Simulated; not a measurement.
Reactions of C2H4OZn (`O=C[CH2][ZnH]`).

Program: an electronic-structure code. Geometries: PBE0-D4/def2-TZVP. ΔE: electronic, gas phase. CBS: MP2 limit from def2 TZ/QZ plus the TZ coupled-cluster correction, frozen cores. This one scheme is used for every species. DFT in def2-TZVPP. B3LYP here is the variant with VWN-RPA as its local correlation; programs differ in this. Elements past krypton have def2 core potentials. For Ga, In outer-core shells are correlated without core-valence functions, which leaves a few kJ/mol of doubt a bond. Scalar relativity is left out up to krypton. Each species was taken in one conformer, which may not be the lowest. Close contacts that the SMILES don't draw, and that count in the energies: Zn···S 2.57 Å in `N[C](=S)[ZnH]`.

```json
{"reaction": "`O=C[CH2][ZnH]` + H₂O → `O[CH2][ZnH]` + `C=O`", "CCSD/CBS(def2) (kcal/mol)": "33.3", "B3LYP-D4 (kcal/mol)": "31.8", "HF/CBS(def2) (kcal/mol)": "31.7", "r2SCAN-D4 (kcal/mol)": "34.1"}
{"reaction": "`O=C[CH2][ZnH]` + H–F → `F[CH2][ZnH]` + `C=O`", "CCSD/CBS(def2) (kcal/mol)": "30.9", "B3LYP-D4 (kcal/mol)": "28.7", "HF/CBS(def2) (kcal/mol)": "26.4", "r2SCAN-D4 (kcal/mol)": "31.1"}
{"reaction": "`O=C[CH2][ZnH]` → `C1[CH2][Zn][O]1`", "CCSD/CBS(def2) (kcal/mol)": "24.5", "B3LYP-D4 (kcal/mol)": "27.9", "HF/CBS(def2) (kcal/mol)": "35.3", "r2SCAN-D4 (kcal/mol)": "26.0"}
{"reaction": "`O=C[CH2][ZnH]` + `CC(N)=S` → `N[C](=S)[ZnH]` + `CCC=O`", "CCSD/CBS(def2) (kcal/mol)": "2.3", "B3LYP-D4 (kcal/mol)": "4.1", "HF/CBS(def2) (kcal/mol)": "2.4", "r2SCAN-D4 (kcal/mol)": "3.3"}
{"reaction": "`O=C[CH2][ZnH]` + HCl → `O=CCCl` + `[ZnH2]`", "CCSD/CBS(def2) (kcal/mol)": "18.9", "B3LYP-D4 (kcal/mol)": "18.1", "HF/CBS(def2) (kcal/mol)": "15.5", "r2SCAN-D4 (kcal/mol)": "19.5"}
{"reaction": "`O=C[CH2][ZnH]` + `CCCOCF` → `FC[O][ZnH]` + `CCCCC=O`", "CCSD/CBS(def2) (kcal/mol)": "-23.8", "B3LYP-D4 (kcal/mol)": "-20.7", "HF/CBS(def2) (kcal/mol)": "-23.8", "r2SCAN-D4 (kcal/mol)": "-21.5"}
{"reaction": "`O=C[CH2][ZnH]` + H₂S → `O=CCS` + `[ZnH2]`", "CCSD/CBS(def2) (kcal/mol)": "15.2", "B3LYP-D4 (kcal/mol)": "14.3", "HF/CBS(def2) (kcal/mol)": "14.4", "r2SCAN-D4 (kcal/mol)": "14.7"}
{"reaction": "`O=C[CH2][ZnH]` + `[OH][InH][Cl]` → `[OH][InH][ZnH]` + `O=CCCl`", "CCSD/CBS(def2) (kcal/mol)": "30.6", "B3LYP-D4 (kcal/mol)": "30.2", "HF/CBS(def2) (kcal/mol)": "30.9", "r2SCAN-D4 (kcal/mol)": "33.5"}
{"reaction": "`O=C[CH2][ZnH]` + `C[SiH2][GaH2]` → `[CH3][Zn][CH2]C=O` + `[SiH3][GaH2]`", "CCSD/CBS(def2) (kcal/mol)": "0.9", "B3LYP-D4 (kcal/mol)": "1.7", "HF/CBS(def2) (kcal/mol)": "2.7", "r2SCAN-D4 (kcal/mol)": "1.5"}
```

Q: Give the CCSD(T)/CBS values in the same order. (Best estimate.)

A: Computed: 33.7, 31.7, 22.7, 2.2, 19.3, -23.4, 15.1, 31.1, 0.6 kcal/mol.

Largest T1 diagnostic: 0.020, for `C1[CH2][Zn][O]1`.

Wall-clock times of runs on species here (2 to 16 atoms): PBE0-D4/def2-TZVPP single point (23 runs), 0.15 to 12 s each on 2 to 4 threads, plus one NVIDIA H100 GPU for 3 of the runs; r2SCAN-D4/def2-TZVPP single point (23 runs), 0.45 to 14 s each on 2 to 4 threads, plus one NVIDIA H100 GPU for 3 of the runs; CCSD(T)/def2-TZVPP single point (14 runs), 0.25 s to 2.2 min each on 2 to 4 threads, plus one NVIDIA H100 GPU for 2 of the runs; PBE0-D4/def2-TZVP vibrational analysis (18 runs), 0.8 s to 3 min each on 2 to 4 threads. They ran on various AMD EPYC, Arm Neoverse and Intel Xeon processors (where recorded). Some hosts and some GPUs were shared, so the times are rough. The program was a development build.
